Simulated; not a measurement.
`C[CH2][Ga]([F])[CH2]C`, relaxed with RKS PBE-D4/def2-SVP in the Gaussian-basis code of the program from a rough embedded geometry. The force threshold is 0.03 eV/Å; the program also tests the step.

Total charge 0; spin multiplicity 1.

Start:

```xyz
16

C    -2.200    0.250   -0.490
C    -0.912    0.618   -1.100
Ga    0.220    0.763    0.183
F     0.262    2.156    1.129
C     0.892   -0.661    1.057
C     2.179   -0.676    0.299
H    -2.580    1.039    0.223
H    -3.011    0.170   -1.288
H    -2.188   -0.756    0.057
H    -0.566   -0.192   -1.784
H    -0.989    1.562   -1.636
H     0.344   -1.635    0.915
H     1.039   -0.563    2.118
H     2.704    0.256    0.452
H     2.847   -1.524    0.627
H     1.959   -0.805   -0.763
```

By how much does the energy fall, and how many steps does the optimiser take? (An estimate is asked.)

The program gave: 1.93 eV, in 21 steps, 2 of them rejected.

Which bonds change most? (Best estimate.)

The calculation gave: C2–Ga3 from 1.717 to 1.983 Å; Ga3–C5 from 1.800 to 1.983 Å; Ga3–F4 from 1.685 to 1.794 Å; C1–C2 from 1.471 to 1.538 Å.

Give the relaxed structure. (Estimate.)

Computed: 
```xyz
16

C    -2.753    0.496   -0.590
C    -1.344    0.573   -1.204
Ga    0.089    0.494    0.165
F     0.428    2.109    0.868
C     1.252   -0.897    0.967
C     2.732   -0.726    0.582
H    -2.935    1.317    0.133
H    -3.543    0.568   -1.369
H    -2.923   -0.460   -0.051
H    -1.187   -0.247   -1.937
H    -1.206    1.530   -1.750
H     0.875   -1.901    0.681
H     1.124   -0.806    2.068
H     3.121    0.272    0.871
H     3.375   -1.484    1.078
H     2.893   -0.836   -0.512
```
